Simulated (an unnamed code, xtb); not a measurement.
PBE-D3(BJ) against CCSD(T) for [GeH3]+, multiplicity 1. Each level is taken at its own relaxed geometries (xtb for GFN-FF, GFN1-xTB, GFN2-xTB; the unnamed code for the rest; where no basis is named, def2-TZVP; correlated levels with the program's default frozen cores; DFT functionals carry a dispersion term only where D3 is named).

The structure compared is the lowest at CCSD(T) among those that both levels reach and that pass the checks made (modes over 15 cm⁻¹, clear bonding, no singlet with degenerate open orbitals and, where defined, T1 under 0.022 for singlets or 0.03 for open shells and <S²> within 0.1 of the pure value). Its geometry at CCSD(T):

```xyz
4

Ge     0.0000     0.0000     0.0002
H     -0.8798    -1.2380     0.0079
H     -0.6323     1.3809    -0.0100
H      1.5121    -0.1429     0.0019
```
Charge +1, spin multiplicity 1.

```csv
quantity,GFN-FF,GFN1-xTB,GFN2-xTB,BLYP/6-31G*,HF,PBE-D3(BJ),MP2,CCSD(T)
mean Ge–H bond (Å),1.550,1.510,1.533,1.546,1.513,[?],1.510,1.519
highest mode (cm⁻¹),-,2070,1891,2145,2373,[?],2343,2287
harmonic zero-point energy (kcal/mol),-,11.63,10.83,12.52,13.97,[?],13.67,13.33
```

### Question
Estimate the withheld PBE-D3(BJ) values from the levels shown.

### Answer

- mean Ge–H bond (Å), PBE-D3(BJ): 1.535
- highest mode (cm⁻¹), PBE-D3(BJ): 2191
- harmonic zero-point energy (kcal/mol), PBE-D3(BJ): 12.74

PBE-D3(BJ) − CCSD(T): mean Ge–H bond (Å) +0.016; highest mode (cm⁻¹) -96; harmonic zero-point energy (kcal/mol) -0.59.

A dash: that level gave no like point that passes the checks, or, for GFN-FF, its modes and saddle points are not compared.

The ab initio and DFT runs are restricted. Only some starts were tried; other isomers or loose complexes may lie lower. Modes are matched by rank, not by symmetry. 

CCSD(T) is a level with limits of its own, so these are differences from it and not errors. Atoms up to krypton are treated without relativity. Differences are taken before rounding.
GFN-FF builds its bonding topology from the geometry at which each relaxation starts.
Bonds are judged by distance (1.2 times the sum of covalent radii, 1.32 for bridging hydrogen, 1.5 where pieces are held stiffly; atoms across a flat four-ring of two O, N, S or halogen bridges, and doubly bridged s-block atoms, are not joined).
